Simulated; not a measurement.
Wavefunction ladder for C3H10SSi, SMILES `CCC[SiH2]S`

```xyz
15

C     0.1941   -0.7353    2.0897
C     0.3553   -0.5304    0.5925
C    -0.3549    0.7203    0.0839
Si   -0.1395    1.0378   -1.7470
S    -0.8961   -0.5571   -2.9645
H    -0.8615   -0.8271    2.3596
H     0.7058   -1.6396    2.4279
H     0.6050    0.1104    2.6480
H     1.4219   -0.4742    0.3453
H    -0.0340   -1.4075    0.0641
H     0.0170    1.6076    0.6132
H    -1.4279    0.6607    0.2990
H    -0.9229    2.2226   -2.1819
H     1.3012    1.2557   -2.0520
H     0.0365   -1.4437   -2.5778
```

The species carries charge 0 and has multiplicity 1. All single points use the PBE0-D4/def2-TZVP geometry. It is one conformer, not always the lowest. Frozen core, restricted reference. CBS rows extrapolate triple and quadruple zeta; past MP2 they add the triple-zeta difference.

```tsv
basis	HF (Eh)	MP2 corr.
def2-TZVPP	-805.99608	-0.83705
def2-QZVPP	-806.02210	-0.89536
```

Problem. Estimate the CCSD correlation energy and the (T) correction in each basis where they were run (hartree).

Solution. 
```tsv
basis	CCSD corr.	(T)
def2-TZVPP	-0.90742	-0.03641
CBS(def2)	-1.00890	as TZ
```

Wall-clock times of runs on this molecule (15 atoms): PBE0-D4/def2-TZVPP single point, 2 s; MP2/def2-QZVPP single point, 4.8 s; PBE0-D4/def2-TZVP relaxation, 12 s. They ran on one NVIDIA H100 GPU, with 2 threads of AMD EPYC 7R13. The hosts and some GPUs were shared, and the program was a development build.
